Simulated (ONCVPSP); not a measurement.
In (Z = 49) ONCV: all-electron and pseudo phase curves

```
Element                 : indium (In)
Generator               : ONCVPSP 4.0.1
Type                    : optimised norm-conserving Vanderbilt (ONCV)
Functional              : revPBE
Relativity              : scalar-relativistic
Frozen core             : [Ar] 3d10
Valence charge          : 21
Reference configuration : 4s2 4p6 4d10 5s2 5p1
Partial waves           : 4s+5s: rc 1.45 bohr, ncon 5, nbas 9, qcut 7.5 1/bohr, 2 projectors; 4p+5p: rc 1.70 bohr, ncon 4, nbas 7, qcut 8.4 1/bohr, 2 projectors; 4d: rc 1.75 bohr, ncon 4, nbas 9, qcut 10.8 1/bohr, 2 projectors, debl 3.2 Ha
Local potential         : polynomial inside 0.95 bohr (lpopt 5, dvloc0 2 Ha)
Core correction         : none
```

The phase is arctan(r·R′/R) of the radial function R(r), unwrapped; energies in Ha, scanned from -6 to 5 Ha. A pole is an energy at which the radial function vanishes at the test radius. The pseudo phase is shifted by a multiple of π to meet the all-electron one at the reference energy, and phase errors are pseudo minus all-electron; the curves can meet again beyond the range given. Levels narrower than the energy grid can be missing from the lists of poles.

| channel | radius (bohr) | reference energy (Ha) | poles, all-electron | poles, pseudo | unbroken range about the reference energy with phases within 0.05 rad | phase error 1 Ha above the reference energy (rad) |
| --- | --- | --- | --- | --- | --- | --- |
| s | 1.47 | -0.30 | -3.98 | -3.98 | the whole range | -0.001 |
| p | 1.72 | -0.09 | -2.65 | -2.65 | the whole range | -0.001 |
| d | 1.77 | -0.68 | -0.21 | -0.21 | the whole range | +0.000 |

Phases in the d channel:

| E (Ha) | all-electron | pseudo |
| --- | --- | --- |
| -5.96 | 1.370 | 1.370 |
| -5.40 | 1.356 | 1.357 |
| -4.84 | 1.340 | 1.340 |
| -4.28 | 1.319 | 1.319 |
| -3.72 | 1.292 | 1.292 |
| -3.16 | 1.252 | 1.253 |
| -2.60 | 1.191 | 1.191 |
| -2.04 | 1.071 | 1.071 |
| -1.48 | 0.715 | 0.715 |
| -0.92 | -0.803 | -0.803 |
| -0.36 | -1.498 | -1.498 |
| 0.20 | -1.705 | -1.705 |
| 0.76 | -1.857 | -1.857 |
| 1.32 | -2.063 | -2.063 |
| 1.88 | -2.503 | -2.503 |
| 2.44 | -3.451 | -3.451 |
| 3.00 | -4.115 | -4.115 |
| 3.56 | -4.373 | -4.373 |
| 4.12 | -4.499 | -4.498 |
| 4.68 | -4.574 | -4.573 |

The ONCVPSP run behind this took 4.7 s (wall time) on one thread (processor not recorded).
